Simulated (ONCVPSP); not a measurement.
# Pseudopotential generation for Pm: ONCV, LDA (Perdew-Wang 92), scalar-relativistic.

ONCVPSP 4.0.1 input, shortened (lines: element, Z, core and valence counts, functional; n l f; lmax; l rc ep ncon nbas qcut; lloc lpopt rc5 dvloc0; l nproj debl; icmod fcfact rcfact), LDA (Perdew-Wang 92), scalar-relativistic:

```
  Pm 61.00   10    3  -001012      upf
    1    0    2.00
    2    0    2.00
    2    1    6.00
    3    0    2.00
    3    1    6.00
    3    2   10.00
    4    0    2.00
    4    1    6.00
    4    2   10.00
    5    0    2.00
    4    3    5.00
    5    1    6.00
    6    0    1.00
    3
    0    2.80    0.00    4    8    2.60
    1    2.60    0.00    3    7    4.70
    2    2.70    0.07    4    9    3.20
    3    0.80    0.00    3    6   15.90
    4    5    0.65    0.00
    0    1    0.60
    1    2    3.30
    2    1    3.20
    3    1    0.50
    1    0.70    0.00
```

All-electron outer shells of the reference configuration (LDA (PZ), scalar-relativistic, ld1.x):

```tsv
shell	level (eV)	outermost node (bohr)	outermost maximum (bohr)
5p	-28.88	0.75	1.46
6s	-8.57	1.72	3.45
4f	-8.42	–	0.64
```

(1) Does the generator finish with these settings?

Results:

(1) No. ONCVPSP 4.0.1 stopped with "optimize: ERROR ps0norm > uunorm, code will stop": the continuity conditions at rc already need more norm inside rc than the all-electron wave has, so norm conservation cannot be met. It happened in the s channel.

Run time: the ONCVPSP run behind this lasted 0.53 s of wall time on one thread (processor not recorded).
